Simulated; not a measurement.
Intended: F₃OW, doublet, at a GFN2-xTB geometry (such geometries of metal compounds can be far from the true shape) (the multiplicity is a formal guess) (core potentials on W), HF/def2-SVP.

The program was given this input:
Input:
```yaml
crystal:
  periodic: [false, false, false]
  atoms:
    - {symbol: W, position_ang: [0.14990392, 0.12127032, 0.07366818]}
    - {symbol: O, position_ang: [2.28503708, 1.30591722, -1.96181273]}
    - {symbol: F, position_ang: [1.66953720, -2.82008408, 1.20767963]}
    - {symbol: F, position_ang: [-2.65851966, -1.97663620, -0.31695770]}
    - {symbol: F, position_ang: [-2.27470506, 2.63879351, 0.24739552]}
basis:
  gaussian:
    orbitals: def2-SVP
hamiltonian:
  xc: hf
magnetization: {spin_polarized: true, initial_magnetization: 1}
```

It wrote (shortened):

```
Functional definition: HF
821 factors; integrals over basis functions are off by at most 5.5e-4 eV
mean field evaluation 1: about -11851.2629 eV, gradient 7.8e1 eV
mean field evaluation 2: about -11851.2644 eV, gradient 7.8e1 eV
mean field evaluation 4: about -11513.6672 eV, gradient 1.8e2 eV
mean field evaluation 8: about -11918.3019 eV, gradient 1.8e1 eV
mean field evaluation 16: about -11939.9093 eV, gradient 4.1e0 eV
mean field evaluation 32: about -11940.4039 eV, gradient 2.5e-2 eV
mean field evaluation 64: about -11813.4331 eV, gradient 5.3e1 eV
mean field evaluation 96: about -11773.2818 eV, gradient 6.4e1 eV
mean field evaluation 128: about -11850.8207 eV, gradient 4.2e1 eV
mean field evaluation 160: about -11937.6643 eV, gradient 2.0e1 eV
mean field evaluation 192: about -11933.6935 eV, gradient 2.0e1 eV
mean field evaluation 224: about -11943.8914 eV, gradient 6.5e-2 eV
mean field evaluation 256: about -11943.9285 eV, gradient 2.6e-2 eV
mean field evaluation 288: about -11942.3231 eV, gradient 6.3e-2 eV
mean field evaluation 320: about -11942.7176 eV, gradient 2.4e-2 eV
mean field evaluation 352: about -11942.5280 eV, gradient 1.1e0 eV
mean field evaluation 384: about -11942.0699 eV, gradient 5.8e0 eV
mean field evaluation 416: about -11942.5278 eV, gradient 6.8e0 eV
mean field evaluation 448: about -11934.4138 eV, gradient 1.7e1 eV
mean field evaluation 480: about -11926.2028 eV, gradient 2.6e1 eV
mean field evaluation 512: about -11943.9283 eV, gradient 2.6e-2 eV
mean field evaluation 544: about -11943.9283 eV, gradient 1.6e-3 eV
mean field evaluation 576: about -11943.8372 eV, gradient 3.8e0 eV
mean field evaluation 608: about -11943.9087 eV, gradient 4.8e-2 eV
mean field evaluation 640: about -11935.1924 eV, gradient 2.9e1 eV
mean field evaluation 672: about -11938.7204 eV, gradient 1.9e0 eV
mean field evaluation 704: about -11938.6834 eV, gradient 7.0e0 eV
mean field evaluation 736: about -11941.7902 eV, gradient 7.5e0 eV
mean field evaluation 768: about -11938.9318 eV, gradient 1.6e1 eV
mean field evaluation 800: about -11942.5409 eV, gradient 7.6e0 eV
mean field evaluation 832: about -11933.1588 eV, gradient 1.5e1 eV
mean field -11943.92853849 eV, -438.9312779038 hartree, gradient 1.7e-6 eV, S^2 5.660347; 11 other end points of the search recorded, 0 dependent functions left out
reference -11943.92853849 eV, -438.9312779038 hartree; 25, 24 occupied and 63, 64 virtual orbitals, 821 factors
Total energy: -11943.92853849 eV, -438.9312779038 hartree
```

Task: Diagnose this run.

Result: Coordinates in bohr were typed under position_ang. The run ends without an error, but with the wrong result: -438.93128 Eh against -439.38034 Eh for the correct input (281.8 kcal/mol). Signs: <S^2> 5.66 in place of 0.76. Mend: convert them to ångström.
Input:
```diff
   atoms:
-    - {symbol: W, position_ang: [0.14990392, 0.12127032, 0.07366818]}
-    - {symbol: O, position_ang: [2.28503708, 1.30591722, -1.96181273]}
-    - {symbol: F, position_ang: [1.66953720, -2.82008408, 1.20767963]}
-    - {symbol: F, position_ang: [-2.65851966, -1.97663620, -0.31695770]}
-    - {symbol: F, position_ang: [-2.27470506, 2.63879351, 0.24739552]}
+    - {symbol: W, position_ang: [0.07932574, 0.06417349, 0.03898352]}
+    - {symbol: O, position_ang: [1.20918955, 0.69106163, -1.03814659]}
+    - {symbol: F, position_ang: [0.88348104, -1.49232423, 0.63907654]}
+    - {symbol: F, position_ang: [-1.40682802, -1.04599083, -0.16772679]}
+    - {symbol: F, position_ang: [-1.20372208, 1.39638939, 0.13091607]}
 basis:
```
